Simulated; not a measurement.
The numbers below are computed, except where a source is named.
Species: Rn3+. Configuration: [Xe] 4f14 5d9.5 6s2 6p3.5 (fractional occupations, a model configuration). Code: a radial shooting solver on a logarithmic mesh with Libxc functionals. Model: Dirac Kohn-Sham, LDA (Slater exchange, Perdew-Wang correlation), spin-unpolarised, spherical densities, point nucleus; open shells fill j = l - 1/2 first.

Spin-orbit splittings of the eigenvalues, e(l+1/2) - e(l-1/2), with zeta = 2 splitting/(2l+1) and mean radii in bohr:

shell	occ.	splitting (eV)	zeta (eV)	<r> j=l-1/2	<r> j=l+1/2
2p	6	2749	1833	0.05104	0.06047
3p	6	621.6	414.4	0.1533	0.1704
3d	10	130.2	52.08	0.1475	0.1527
4p	6	156.5	104.4	0.3564	0.3918
4d	10	29.16	11.66	0.3925	0.4036
4f	14	7.051	2.015	0.4042	0.4100
5p	6	33.20	22.13	0.8087	0.8923
5d	9.5	4.562	1.825	1.045	1.078
6p	3.5	5.041	3.361	1.988	2.199

Timing: the calculation behind this took 0.24 s of wall time on one thread (processor not recorded).
